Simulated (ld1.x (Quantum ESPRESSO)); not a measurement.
# arsenic (As): RRKJ pseudisation with PBE, scalar-relativistic reference atom.

| Item | Value |
| --- | --- |
| Element | arsenic (As) |
| Generator | ld1.x (Quantum ESPRESSO) 7.5 |
| Type | norm-conserving RRKJ (Kleinman–Bylander form) |
| Functional | PBE |
| Relativity | scalar-relativistic |
| Frozen core | [Ne] |
| Valence charge | 23 |
| Reference configuration | 3s2 3p6 3d10 4s2 4p1 (charge +2) |
| Partial waves | 3s (bound): rc 0.30 bohr; 3p (bound): rc 0.60 bohr; 3d (bound): rc 1.20 bohr |
| Local potential | all-electron potential smoothed inside 0.60 bohr (lloc = -1) |
| Core correction | Bessel-smoothed model core, default radius (core density twice the valence density) |

Occupied shells without a wave of their own: 4p, 4s. They enter only through the test configuration that unscreens the potential, and ld1.x also counts them in the model core charge.

Does this generation succeed?

No. ld1.x (Quantum ESPRESSO) 7.5 stopped with "compute_chi: n is too large": the Bessel-function wave could not be built (negative determinant in compute_phi), and the routine for χ then failed on it.

The calculation behind this lasted 0.07 s of wall time on one thread (processor not recorded).
